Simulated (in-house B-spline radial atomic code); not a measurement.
Whole-atom quantities along the 91-electron series, configuration [Rn] 5f5. Computed with a radial B-spline atomic code at the basis-set limit: non-relativistic Hartree-Fock, average of the configuration, point nuclei.

This level leaves out relativity, spin-orbit splitting included, which matters for heavy ions.

```json
{"ion": "Np2+", "Z": "93", "E/Z² (Eh)": "-3.0444", "Σ<r²> (bohr²)": "59.53", "n(0)/Z³ (bohr⁻³)": "0.72194", "Lamb diamagnetic shielding (ppm)": "11918.7", "repulsion over attraction": "0.15668"}
{"ion": "Pu3+", "Z": "94", "E/Z² (Eh)": "-3.0565", "Σ<r²> (bohr²)": "53.852", "n(0)/Z³ (bohr⁻³)": "0.72222", "Lamb diamagnetic shielding (ppm)": "12084.6", "repulsion over attraction": "0.15597"}
{"ion": "Am4+", "Z": "95", "E/Z² (Eh)": "?", "Σ<r²> (bohr²)": "?", "n(0)/Z³ (bohr⁻³)": "?", "Lamb diamagnetic shielding (ppm)": "?", "repulsion over attraction": "?"}
{"ion": "Cm5+", "Z": "96", "E/Z² (Eh)": "?", "Σ<r²> (bohr²)": "?", "n(0)/Z³ (bohr⁻³)": "?", "Lamb diamagnetic shielding (ppm)": "?", "repulsion over attraction": "?"}
{"ion": "Bk6+", "Z": "97", "E/Z² (Eh)": "-3.0919", "Σ<r²> (bohr²)": "42.338", "n(0)/Z³ (bohr⁻³)": "0.72305", "Lamb diamagnetic shielding (ppm)": "12579.8", "repulsion over attraction": "0.15364"}
{"ion": "Cf7+", "Z": "98", "E/Z² (Eh)": "-3.1034", "Σ<r²> (bohr²)": "39.558", "n(0)/Z³ (bohr⁻³)": "0.72332", "Lamb diamagnetic shielding (ppm)": "12744.4", "repulsion over attraction": "0.15281"}
{"ion": "Es8+", "Z": "99", "E/Z² (Eh)": "?", "Σ<r²> (bohr²)": "?", "n(0)/Z³ (bohr⁻³)": "?", "Lamb diamagnetic shielding (ppm)": "?", "repulsion over attraction": "?"}
{"ion": "Fm9+", "Z": "100", "E/Z² (Eh)": "-3.1259", "Σ<r²> (bohr²)": "34.955", "n(0)/Z³ (bohr⁻³)": "0.72385", "Lamb diamagnetic shielding (ppm)": "13072.9", "repulsion over attraction": "0.15112"}
{"ion": "Md10+", "Z": "101", "E/Z² (Eh)": "-3.137", "Σ<r²> (bohr²)": "33.019", "n(0)/Z³ (bohr⁻³)": "0.72411", "Lamb diamagnetic shielding (ppm)": "13236.9", "repulsion over attraction": "0.15026"}
{"ion": "No11+", "Z": "102", "E/Z² (Eh)": "-3.1479", "Σ<r²> (bohr²)": "31.273", "n(0)/Z³ (bohr⁻³)": "0.72437", "Lamb diamagnetic shielding (ppm)": "13400.8", "repulsion over attraction": "0.1494"}
```

Problem. Fill in the row of Am4+.

Solution. E/Z² (Eh): -3.0684; Σ<r²> (bohr²): 49.315; n(0)/Z³ (bohr⁻³): 0.7225; Lamb diamagnetic shielding (ppm): 12250; repulsion over attraction: 0.15522.

Problem. Fill in the row of Cm5+.

Solution. E/Z² (Eh): -3.0802; Σ<r²> (bohr²): 45.546; n(0)/Z³ (bohr⁻³): 0.72278; Lamb diamagnetic shielding (ppm): 12415.1; repulsion over attraction: 0.15444.

Problem. Fill in the row of Es8+.

Solution. E/Z² (Eh): -3.1147; Σ<r²> (bohr²): 37.119; n(0)/Z³ (bohr⁻³): 0.72359; Lamb diamagnetic shielding (ppm): 12908.7; repulsion over attraction: 0.15197.

Problem. With what power of Z does the column «Σ<r²> (bohr²)» change over this range?

Solution. A fit of the logarithm of its size against log Z from Z = 93 to 102 has slope -6.87. Unscreened non-relativistic hydrogenic orbitals would give -2.

Run times: 10 timed runs behind this needed 0.09 to 0.16 s of wall time each (median 0.12 s), on one thread (processor not recorded).
